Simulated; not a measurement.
Computed with an electronic-structure code on PBE0-D4/def2-TZVP structures; ΔE is electronic, products minus reactants. CBS: MP2 limit from def2 TZ/QZ plus the TZ coupled-cluster correction, frozen cores. DFT in def2-TZVPP. For As, Ge outer-core shells are correlated without core-valence functions, which leaves a few kJ/mol of doubt a bond. Scalar relativity is left out up to krypton. Each species was taken in one conformer, which may not be the lowest.

Consider the ligand exchange at the Si–N bond: `[SiH3]N[AsH2]` + `[CH3][Ge][OH]` → `[CH3][Ge][O][SiH3]` + `N[AsH2]`.

Question: Is it downhill or uphill in electronic energy at CCSD(T)/CBS, and by how much? (Best estimate.)

Answer: Computed: Downhill: ΔE = -0.44 eV.

Question: What do these levels give: LDA (SPW92), B97M-V, r2SCAN0-D4, r2SCAN, r2SCAN0, CCSD(T)/def2-SVP, HF/def2-TZVPP, MP2/def2-TZVPP, CCSD/def2-TZVPP, SCS-MP2/def2-QZVPP, MP2/CBS(def2), CCSD/CBS(def2)? (Estimate.)

Answer: Computed: LDA (SPW92) -0.34, B97M-V -0.47, r2SCAN0-D4 -0.45, r2SCAN -0.45, r2SCAN0 -0.46, CCSD(T)/def2-SVP -0.43, HF/def2-TZVPP -0.58, MP2/def2-TZVPP -0.44, CCSD/def2-TZVPP -0.47, SCS-MP2/def2-QZVPP -0.47, MP2/CBS(def2) -0.44, CCSD/CBS(def2) -0.46 eV.

Largest T1 diagnostic among the species: 0.014.

Leaving LDA and LC-ωPBE aside and taking each functional with its dispersion term where it has one, the values, not all of them listed here, spread over 0.13 eV, from BHLYP-D4 to revPBE-D4. LDA lies +0.05 eV from PBE without D4. From BLYP to BHLYP (50 % exact exchange), in def2-TZVPP and without D4, ΔE moves by −0.04 eV.

Wall-clock times of runs on species here (6 to 10 atoms): revPBE-D4/def2-TZVPP single point (4 runs), 1.2 to 3.6 s each; PBE0-D4/def2-TZVP vibrational analysis (4 runs), 45 s to 7.9 min each. They ran on 2 threads of Arm Neoverse V1 or Intel Xeon Platinum 8375C (where recorded). Some hosts were shared, so the times are rough. The program was a development build.
